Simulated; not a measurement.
Reactions of F2H4O4Si2, SMILES `O[SiH](O)O[Si](O)(F)F`.

Gas-phase electronic energies from the program, PBE0-D4/def2-TZVP geometries. CBS: MP2 limit from def2 TZ/QZ plus the TZ coupled-cluster correction, frozen cores. This one scheme is used for every species. Functionals use def2-TZVPP. For Br, Ge outer-core shells are correlated without core-valence functions, which leaves a few kJ/mol of doubt a bond. Scalar relativity is left out up to krypton. Each species was taken in one conformer, which may not be the lowest.

```tsv
reaction	CCSD/CBS(def2) (kcal/mol)	PBE0-D4 (kcal/mol)
`O[SiH](O)O[Si](O)(F)F` + NH₃ → `N[SiH](O)O` + `O[Si](O)(F)F`	17.9	17.1
`O[SiH](O)O[Si](O)(F)F` + `N[SiH](Cl)Cl` → `O[SiH](O)N[SiH](Cl)Cl` + `O[Si](O)(F)F`	15.5	14.4
`O[SiH](O)O[Si](O)(F)F` + HBr → `O[SiH](O)Br` + `O[Si](O)(F)F`	9.1	7.1
`O[SiH](O)O[Si](O)(F)F` + `N[Si](F)(F)F` → `O[SiH](O)N[Si](F)(F)F` + `O[Si](O)(F)F`	15.0	13.6
`O[SiH](O)O[Si](O)(F)F` + `[NH2][GeH2][OH]` → `[OH][GeH2][NH][SiH](O)O` + `O[Si](O)(F)F`	11.0	9.6
`O[SiH](O)O[Si](O)(F)F` + SiH₄ → `O[Si](F)(F)[SiH3]` + `O[SiH](O)O`	36.4	32.0
`O[SiH](O)O[Si](O)(F)F` + `C[SiH](F)F` → `O[SiH](O)[SiH](F)F` + `CO[Si](O)(F)F`	69.2	64.7
```

(1) Give the CCSD(T)/CBS values in the same order. (An estimate is asked.)

Largest T1 diagnostic: 0.013, for `O[Si](F)(F)[SiH3]`.

## Answers

(1) The program gave: 17.9, 15.1, 8.8, 14.6, 10.2, 35.7, 68.9 kcal/mol.

Wall times of runs on species here: PBE0-D4/def2-TZVP vibrational analysis (14 runs), 3.5 s to 4.2 min each. They ran on 2 to 4 threads of various AMD EPYC and Arm Neoverse processors (where recorded), plus one NVIDIA H100 GPU for 2 of the runs. Some shared hosts and GPUs; development build.
